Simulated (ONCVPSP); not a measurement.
Building the ONCV potential for copper (Cu) (PBE, scalar-relativistic).

- Element: Cu (Z = 29)
- Generator: ONCVPSP 4.0.1
- Type: optimised norm-conserving Vanderbilt (ONCV)
- Functional: PBE
- Relativity: scalar-relativistic
- Frozen core: [Ne]
- Valence charge: 19
- Reference configuration: 3s2 3p6 3d10 4s1
- Partial waves: 3s+4s: rc 1.35 bohr, ncon 3, nbas 6, qcut 7.8 1/bohr, 2 projectors; 3p: rc 1.20 bohr, ncon 3, nbas 6, qcut 14.6 1/bohr, 2 projectors, debl 1.3 Ha; 3d: rc 0.90 bohr, ncon 4, nbas 7, qcut 18.8 1/bohr, local; f scattering state at 0.26 Ha: rc 1.35 bohr, ncon 4, nbas 7, qcut 9 1/bohr, 2 projectors, debl 3.4 Ha
- Local potential: the d channel
- Core correction: Teter function, fcfact 2.5, rcfact 1.45

In the p channel the program set the typed energies aside and used -2.651, 0.250 Ha.

Calculated quality:

- Cutoffs needed: 125 Ha and 143 Ha (the cutoffs (Ha) at which the residual kinetic energy of the hardest occupied pseudo-wave falls to 1 and 0.1 mHa per electron)
- Ghost test: ghosts flagged at negative energy: p at -241.3 eV; GHOST(+) flagged for s at 155.9 eV, f at 330.1 eV; a true bound ghost makes a file unfit for plane-wave use
- Configuration tests: 1 of 4 tests not solved or not reliable
- rms error of d²Exc/dni dnj: 3.12 mHa without and 1.30 mHa with the model core

Generation and tests took about 4.2 s on one core of a shared server CPU.
